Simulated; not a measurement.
CH5NOSW (`[CH3][W]([NH2])(=[O])=[S]`) at its PBE0-D4/def2-TZVP geometry, where that method's forces vanish. Charge 0, multiplicity 1. W takes the def2 core potential.

| atom | x (Å) | y (Å) | z (Å) |
| --- | --- | --- | --- |
| C1 | -1.298 | -0.775 | 0.375 |
| W2 | 0.272 | 0.112 | -0.722 |
| N3 | 1.523 | 0.839 | 0.551 |
| O4 | 0.955 | -1.165 | -1.610 |
| S5 | -0.636 | 1.616 | -1.944 |
| H6 | -2.022 | -1.226 | -0.309 |
| H7 | -0.895 | -1.557 | 1.025 |
| H8 | -1.811 | -0.025 | 0.983 |
| H9 | 1.529 | 1.806 | 0.843 |
| H10 | 2.383 | 0.375 | 0.809 |

(1) For each bond, give half the difference of the two atoms' forces along it (eV/Å; positive pushes the atoms apart) under PBE-D4, r2SCAN-D4, B3LYP-D4, ωB97M-V in def2-TZVPP. (Best estimate.)

Results:

(1) Computed: 
| bond | length (Å) | PBE-D4 | r2SCAN-D4 | B3LYP-D4 | ωB97M-V |
| --- | --- | --- | --- | --- | --- |
| C1–W2 | 2.111 | -0.22 | -0.11 | 0.11 | 0.18 |
| C1–H6 | 1.093 | 0.12 | -0.01 | -0.08 | -0.07 |
| C1–H7 | 1.094 | 0.11 | -0.02 | -0.08 | -0.06 |
| C1–H8 | 1.093 | 0.11 | -0.01 | -0.08 | -0.06 |
| W2–N3 | 1.927 | -0.14 | 0.00 | 0.10 | 0.11 |
| W2–O4 | 1.699 | 0.86 | 0.42 | 0.34 | -0.34 |
| W2–S5 | 2.139 | 0.29 | 0.18 | 0.21 | -0.15 |
| N3–H9 | 1.010 | 0.17 | -0.01 | -0.08 | -0.01 |
| N3–H10 | 1.010 | 0.17 | -0.02 | -0.07 | -0.02 |

B3LYP here is the variant with VWN-RPA as its local correlation; programs differ in this.

Wall-clock times of runs on this molecule (10 atoms): PBE-D4/def2-TZVPP single point, 2.7 s; PBE0-D4/def2-TZVPP single point, 3 s; r2SCAN-D4/def2-TZVPP single point, 5.5 s; B97M-V/def2-TZVPP single point, 9.5 s; PBE0-D4/def2-TZVP relaxation, 25 s; PBE0-D4/def2-TZVP vibrational analysis, 2.4 min. They ran on 4 threads of Arm Neoverse V2. The hosts were shared, and the program was a development build.
